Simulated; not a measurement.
Reactions of CH5FSiZn (`F[CH]([SiH3])[ZnH]`).

Computed with an electronic-structure code on PBE0-D4/def2-TZVP structures; ΔE is electronic, products minus reactants. CCSD(T)/CBS is the MP2 limit (def2-TZVPP, def2-QZVPP) plus CCSD(T) − MP2 in def2-TZVPP, frozen cores. This one scheme is used for every species, atoms too. DFT in def2-TZVPP. No spin–orbit coupling; open shells (•) take unrestricted orbitals. Spin–orbit coupling would lower the free atoms: a little for C, F, Si. For Ga outer-core shells are correlated without core-valence functions, so the limit isn't a true one: a few kJ/mol of doubt a bond, and 10 to 20 or more in all where bonds break to atoms. Scalar relativity is left out up to krypton. Each species was taken in one conformer, which may not be the lowest.

```json
{"reaction": "`F[CH]([SiH3])[ZnH]` + `N=C(N)O` → `N=C(N)O[SiH3]` + `F[CH2][ZnH]`", "CCSD(T)/CBS(def2) (eV)": "?"}
{"reaction": "`F[CH]([SiH3])[ZnH]` + `NCF` → `FC[NH][ZnH]` + `FC[SiH3]`", "CCSD(T)/CBS(def2) (eV)": "-0.45"}
{"reaction": "`F[CH]([SiH3])[ZnH]` + `OC(F)F` → `FC(F)[O][ZnH]` + `FC[SiH3]`", "CCSD(T)/CBS(def2) (eV)": "-1.03"}
{"reaction": "`F[CH]([SiH3])[ZnH]` → C• + F• + 5 H• + Si• + Zn (atom)", "CCSD(T)/CBS(def2) (eV)": "26.63"}
{"reaction": "`F[CH]([SiH3])[ZnH]` + CH₃SH → `CSC(F)[SiH3]` + `[ZnH2]`", "CCSD(T)/CBS(def2) (eV)": "?"}
{"reaction": "`F[CH]([SiH3])[ZnH]` + CH₄ → `C[CH](F)[ZnH]` + SiH₄", "CCSD(T)/CBS(def2) (eV)": "0.33"}
{"reaction": "`F[CH]([SiH3])[ZnH]` + `[CH3][Ga]([CH3])[OH]` → `[CH3][Ga]([CH3])[O][SiH3]` + `F[CH2][ZnH]`", "CCSD(T)/CBS(def2) (eV)": "?"}
{"reaction": "`F[CH]([SiH3])[ZnH]` + `O[Si]F` → `F[Si]O[SiH3]` + `F[CH2][ZnH]`", "CCSD(T)/CBS(def2) (eV)": "-1.08"}
{"reaction": "`F[CH]([SiH3])[ZnH]` + `CCC` → `CC[CH2][ZnH]` + `FC[SiH3]`", "CCSD(T)/CBS(def2) (eV)": "0.08"}
{"reaction": "`F[CH]([SiH3])[ZnH]` + `BOCO` → `BOCO[SiH3]` + `F[CH2][ZnH]`", "CCSD(T)/CBS(def2) (eV)": "-0.93"}
```

(1) Fill in the missing values. (An estimate is asked.)

Largest T1 diagnostic: 0.017, for Zn (atom).

Results:

(1) The calculation gave: `F[CH]([SiH3])[ZnH]` + `N=C(N)O` → `N=C(N)O[SiH3]` + `F[CH2][ZnH]`: -0.91 eV; `F[CH]([SiH3])[ZnH]` + CH₃SH → `CSC(F)[SiH3]` + `[ZnH2]`: +0.08 eV; `F[CH]([SiH3])[ZnH]` + `[CH3][Ga]([CH3])[OH]` → `[CH3][Ga]([CH3])[O][SiH3]` + `F[CH2][ZnH]`: -1.16 eV.

Wall times of runs on species here (3 to 14 atoms): PBE0-D4/def2-TZVPP single point (23 runs), 0.25 to 4.7 s each on 2 to 4 threads, plus one NVIDIA H100 GPU for one of the runs; MP2/def2-QZVPP single point (12 runs), 6 to 28 s each on 2 to 4 threads, plus one NVIDIA H100 GPU for one of the runs; PBE0-D4/def2-TZVP relaxation (23 runs), 0.85 s to 2 min each on 2 to 4 threads, plus one NVIDIA H100 GPU for one of the runs; PBE0-D4/def2-TZVP vibrational analysis (19 runs), 1.7 s to 3.2 min each on 2 to 4 threads, plus one NVIDIA H100 GPU for one of the runs. They ran on various AMD EPYC, Arm Neoverse and Intel Xeon processors (where recorded). Some hosts and some GPUs were shared with other jobs. The program was a development build.
